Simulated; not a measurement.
`FB(F)C(F)(F)F` + `CCO` → `CCOB(F)F` + `FC(F)F`  (ligand exchange at a B–C bond)

Computed with an electronic-structure code on PBE0-D4/def2-TZVP structures; ΔE is electronic, products minus reactants. CCSD(T)/CBS is the MP2 limit (def2-TZVPP, def2-QZVPP) plus CCSD(T) − MP2 in def2-TZVPP, frozen cores. This one scheme is used for every species. DFT in def2-TZVPP. One conformer a species, not always the lowest.

```
         level  ΔE (kJ/mol)  difference from CCSD(T)/CBS
       BLYP-D4       -159.3                          8.4
       ωB97M-V       -164.8                          2.9
        B2PLYP       -169.4                         -1.7
           PBE       -154.3                         13.4
          BLYP       -158.5                          9.2
       r2SCAN0       -171.9                         -4.2
         BHLYP       -176.5                         -8.8
MP2/def2-TZVPP       -173.1                         -5.4
 HF/def2-QZVPP       -186.1                        -18.4
CCSD/CBS(def2)       -169.9                         -2.2
   CCSD(T)/CBS       -167.7                            0
```

Largest T1 diagnostic among the species: 0.013.

From PBE to PBE0 (25 % exact exchange), in def2-TZVPP and without D4, ΔE moves by −9.1 kJ/mol. At CCSD(T), def2-SVP lies −11.4 kJ/mol from the extrapolated value and def2-TZVPP −2.1 kJ/mol. In def2-TZVPP, CCSD(T) changes the Hartree–Fock value by +16.4 kJ/mol (the triples alone add +2.2 kJ/mol) and MP2 changes it by +13.1 kJ/mol.

CCSD(T)/CBS has its own doubt, a few kJ/mol and more with outer-core shells, so smaller differences from it don't rank the levels.

Wall times of runs on species here (5 to 11 atoms): BLYP-D4/def2-TZVPP single point (4 runs), 0.6 to 3.2 s each; B97M-V/def2-TZVPP single point (4 runs), 2.5 to 15 s each; MP2/def2-QZVPP single point (3 runs), 13 to 38 s each; CCSD(T)/def2-TZVPP single point (4 runs), 4.3 s to 6.7 min each. They ran on 2 to 4 threads of Arm Neoverse N1 or Arm Neoverse V2 (where recorded). Some hosts were shared, so the times are rough. The program was a development build.
